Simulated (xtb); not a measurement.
C4F5 (SMILES FC1=[C]C(F)(F)C1(F)F), doublet, at a GFN2-xTB geometry; xtb with GFN2-xTB.

Starting point, a job that works:

The xtb input:
```
$ xtb mol.xyz --gfn 2 --chrg 0 --uhf 1 --json

# file mol.xyz
9

F      2.52928212    -0.24393411    -0.30729578
C      1.23940728    -0.40507442    -0.22407840
C      0.36208998    -1.38200037    -0.39072110
C     -0.87156126    -0.57972548    -0.06496246
F     -1.55611753    -0.92649574     1.02729554
F     -1.75660355    -0.39268928    -1.04659990
C      0.15556950     0.60732401     0.14128194
F     -0.00441458     1.63687873    -0.70162866
F      0.19751655     1.09922457     1.38721548
```

It converges to -32.04803 Eh.

Edit:
```diff
-$ xtb mol.xyz --gfn 2 --chrg 0 --uhf 1 --json
+$ xtb mol.xyz --gfn 3 --chrg 0 --uhf 1 --json
```

Predict the outcome of the edited job.

--gfn 3 names no method. The program accepts it and gives the same energy as the correct input, -32.04803 Eh, so here the slip does no harm.

Edit:
```diff
-$ xtb mol.xyz --gfn 2 --chrg 0 --uhf 1 --json
+$ xtb mol.xyz --gfn 2 --chrg 0 --uhf 1 --gnf2 --json
```

What does the program do after this edit?

An option is misspelt. The program ignores the option; the run is otherwise unchanged.

Edit:
```diff
 # file mol.xyz
-9
+8
```

What does the program do after this edit?

The first line of the XYZ file counts one atom too few. The run ends without an error, but with the wrong result: -27.29238 Eh against -32.04803 Eh for the correct input (4.76 Eh). Signs: gap 1.69 eV in place of 3.40 eV; gradient norm 0.073 Eh/bohr in place of 0.000 Eh/bohr.

Edit:
```diff
-$ xtb mol.xyz --gfn 2 --chrg 0 --uhf 1 --json
+$ xtb mol.xyz --gfn 2 --chrg 1 --uhf 1 --json
```

Predict the outcome of the edited job.

The charge was typed as 1. The run ends without an error, but with the wrong result: -31.46748 Eh against -32.04803 Eh for the correct input (364.3 kcal/mol). Signs: gap 1.01 eV in place of 3.40 eV; gradient norm 0.140 Eh/bohr in place of 0.000 Eh/bohr.
